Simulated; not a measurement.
No82+, 20 electrons, occupied as [Ar] 3d2.

All-electron calculation, scalar-relativistic Kohn-Sham, exchange-only LDA, spin-polarised, spherical densities, point nucleus; open shells are filled with parallel spins first (spin-orbit coupling, left out, can overturn this in heavy ions). Program: a radial shooting solver on a logarithmic mesh with Libxc functionals.

Energy parts (hartree):
| part | energy |
|---|---|
| total | -28084.4941 |
| kinetic | 36744.3710 |
| electron-nucleus | -67141.6986 |
| Hartree | 2585.8707 |
| exchange | -273.0372 |

Orbitals (lengths in bohr, moments of r in powers of bohr):
orbital	occ.	eigenvalue (hartree)	<r^2>	<r^4>
1s up	1	-5796.900	0.0001916	1.094e-07
1s down	1	-5796.883	0.0001916	1.094e-07
2s up	1	-1341.483	0.002793	0.00001380
2s down	1	-1340.927	0.002791	0.00001378
2p up	3	-1119.507	0.002660	0.00001411
2p down	3	-1118.993	0.002657	0.00001408
3s up	1	-517.7910	0.01662	0.0004106
3s down	1	-517.0171	0.01664	0.0004115
3p up	3	-455.2267	0.01813	0.0005028
3p down	3	-454.4968	0.01816	0.0005042
3d up	2	-416.9818	0.01464	0.0003559
3d down	0	-416.0858	0.01467	0.0003575
4s up	0	-268.0526	0.05981	0.004944
4s down	0	-267.7505	0.05991	0.004960
4p up	0	-243.4242	0.06629	0.006141
4p down	0	-243.1459	0.06641	0.006163

The highest occupied level is 3d up at -11346.7 eV. Summed over all electrons, <r^2> = 0.1933 bohr^2, which gives a Langevin (diamagnetic) susceptibility term of -0.153 x 10^-6 cm^3/mol. Spin moment in Bohr magnetons: 2. For comparison, the ionisation energy in NIST's Atomic Spectra Database is 11630 eV (theoretical). In exact Kohn-Sham theory the highest level is minus the ionisation energy, but local and semilocal functionals leave it too shallow, through self-interaction and a potential that decays too fast; potentials with the right tail come closer.

Cost: the run behind this took 0.16 s of wall time on one thread (processor not recorded).
